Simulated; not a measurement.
Reactions of C$_{2}$H$_{3}$FSn (`C#[C][SnH2][F]`).

Gas-phase electronic energies from the program, PBE0-D4/def2-TZVP geometries. CCSD(T)/CBS adds triple-zeta CCSD(T) − MP2 to the extrapolated MP2 energy (def2 sets, frozen cores). This one scheme is used for every species, atoms too. DFT in def2-TZVPP. No spin–orbit coupling; open shells (•) take unrestricted orbitals. Spin–orbit coupling would lower the free atoms: a little for C, F; strongly for Sn. def2 core potentials past Kr. Bonds to Sb, Sn are less sure, by a few kJ/mol each and by 10 to 20 or more in all where they break to atoms, as the def2 sets lack core-valence functions. One conformer a species, not always the lowest.

| reaction | CCSD/CBS(def2) (eV) | CCSD(T)/def2-SVP (eV) | LDA (SPW92) (eV) | B2PLYP (eV) | CCSD(T)/CBS(def2) (eV) |
| --- | --- | --- | --- | --- | --- |
| `C#[C][SnH2][F]` → H• + `C#[C][SnH][F]`• | 3.53 | 3.34 | 3.59 | 3.35 | 3.53 |
| `C#[C][SnH2][F]` + `N=C=O` → `O=C=[N][SnH2][F]` + acetylene | -0.38 | -0.36 | -0.27 | -0.35 | -0.36 |
| `C#[C][SnH2][F]` + acetylene → `C#[C][SnH2][C]#C` + H–F | 0.38 | 0.45 | 0.39 | 0.46 | 0.36 |
| `C#[C][SnH2][F]` + `[OH][SbH2]` → `C#C[O][SbH2]` + `[F][SnH3]` | 1.02 | 0.65 | 0.51 | 0.87 | 1.03 |
| `C#[C][SnH2][F]` + `[OH]`• → `C#[C][SnH][F]`• + H₂O | -1.89 | -1.71 | -2.55 | -1.98 | -1.96 |
| `C#[C][SnH2][F]` + HCl → `C#[C][SnH2][Cl]` + H–F | -0.40 | -0.29 | -0.36 | -0.32 | -0.40 |
| `C#[C][SnH2][F]` + H₂ → `C#[C][SnH3]` + H–F | 0.34 | 0.31 | 0.23 | 0.39 | 0.37 |
| `C#[C][SnH2][F]` + H₂O → `[OH][SnH2][F]` + acetylene | -0.09 | -0.10 | -0.14 | -0.14 | -0.09 |
| `C#[C][SnH2][F]` → 2 C• + F• + 3 H• + Sn• | 25.42 | 24.18 | 29.72 | 25.50 | 25.97 |
| `C#[C][SnH2][F]` + BH₃ → `[BH2][SnH2][C]#C` + H–F | 0.60 | 0.67 | 0.41 | 0.70 | 0.58 |

Largest T1 diagnostic: 0.018, for `N=C=O`.

Wall times of runs on species here (2 to 9 atoms): CCSD(T)/def2-SVP single point (19 runs), 0.1 to 9.5 s each; PBE0-D4/def2-TZVPP single point (19 runs), 0.05 to 8.5 s each; PBE0-D4/def2-TZVP relaxation (19 runs), 0.15 to 58 s each; PBE0-D4/def2-TZVP vibrational analysis (18 runs), 0.15 s to 3.2 min each. They ran on 2 to 4 threads of various AMD EPYC and Arm Neoverse processors (where recorded). Some hosts were shared with other jobs. The program was a development build.
